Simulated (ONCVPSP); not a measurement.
**antimony: ONCV pseudisation with PBE, scalar-relativistic reference atom.**

* Element: antimony (Sb)
* Generator: ONCVPSP 4.0.1
* Type: optimised norm-conserving Vanderbilt (ONCV)
* Functional: PBE
* Relativity: scalar-relativistic
* Frozen core: [Ar] 3d10
* Valence charge: 23
* Reference configuration: 4s2 4p6 4d10 5s1.5 5p3.5
* Partial waves: 4s+5s: rc 1.25 bohr, ncon 3, nbas 7, qcut 11.1 1/bohr, 2 projectors; 4p+5p: rc 1.60 bohr, ncon 4, nbas 8, qcut 7.4 1/bohr, 2 projectors; 4d: rc 1.20 bohr, ncon 3, nbas 7, qcut 11.1 1/bohr, 2 projectors, debl 1.7 Ha
* Local potential: polynomial inside 1.15 bohr (lpopt 1, dvloc0 0 Ha)
* Core correction: Teter function, fcfact 2.75, rcfact 1.35

All-electron outer shells of the reference configuration (PBE, scalar-relativistic, ld1.x):

```csv
shell,level (eV),outermost node (bohr),outermost maximum (bohr)
3p,-751.14,0.13,0.29
3d,-516.61,–,0.24
4s,-149.58,0.39,0.73
4p,-102.53,0.39,0.76
4d,-34.22,0.38,0.84
5s,-13.24,0.95,1.88
5p,-5.12,1.04,2.32
```

Task: Does the generator finish with these settings?

Result: Yes, a potential is produced and its reference levels are reproduced.

Task: Estimate the cutoffs (Ha) at which the residual kinetic energy of the hardest occupied pseudo-wave falls to 1 and 0.1 mHa per electron.

Result: 46 Ha and 53 Ha.

Task: What does a ghost test show?

Result: No bound ghost flagged; no localised positive-energy state flagged.

Task: Tests: 4s2 4p6 4d10 5s2 5p3; 4s2 4p6 4d10 5s2 5p2; 4s2 4p6 4d10 5s2 5p1; 4s2 4p6 4d10 5s2 5p0. Which has the largest error in its energy relative to the reference configuration, and how large is it?

Result: 4s2 4p6 4d10 5s2 5p0, with -12 meV (all-electron minus pseudo) on +44.67 eV.

Timing: the ONCVPSP run behind this took 4.2 s of wall time on one thread (processor not recorded).
